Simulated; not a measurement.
U III, 90 electrons, occupied as [Rn] 5f3 7p1 (not the ground configuration). Method: Dirac Kohn-Sham, LDA (Slater exchange, Perdew-Wang correlation), spin-unpolarised, spherical densities, finite nucleus; open shells are shared between the two j in proportion to 2j + 1; Fermi nuclear charge, rms radius 5.8571 fm; computed with a radial shooting solver on a logarithmic mesh with Libxc functionals.

Unscreened Slater integrals over Kohn-Sham orbitals (cm^-1). Large and small components are both included.

F0(7p3/2,7p3/2): 44290
F2(7p3/2,7p3/2): 24643
F0(7p3/2,7p1/2): 46386
G2(7p3/2,7p1/2): 24512
F0(7p3/2,5f7/2): 56310
F2(7p3/2,5f7/2): 12050
G2(7p3/2,5f7/2): 3376.8
G4(7p3/2,5f7/2): 3065.5
F0(7p3/2,5f5/2): 56440
F2(7p3/2,5f5/2): 11760
G2(7p3/2,5f5/2): 3256.8
G4(7p3/2,5f5/2): 2960.2
F0(7p1/2,7p1/2): 49029
F0(7p1/2,5f7/2): 61718
G4(7p1/2,5f7/2): 3837.4
F0(7p1/2,5f5/2): 61876
G2(7p1/2,5f5/2): 4089.2
F0(5f7/2,5f7/2): 138280
F2(5f7/2,5f7/2): 67720
F4(5f7/2,5f7/2): 43717
F6(5f7/2,5f7/2): 31896
F0(5f7/2,5f5/2): 140040
F2(5f7/2,5f5/2): 68626
F4(5f7/2,5f5/2): 44325
G2(5f7/2,5f5/2): 68557
G4(5f7/2,5f5/2): 44290
G6(5f7/2,5f5/2): 32325
F0(5f5/2,5f5/2): 141850
F2(5f5/2,5f5/2): 69610
F4(5f5/2,5f5/2): 44996

The calculation behind this took 0.24 s of wall time on one thread (processor not recorded).
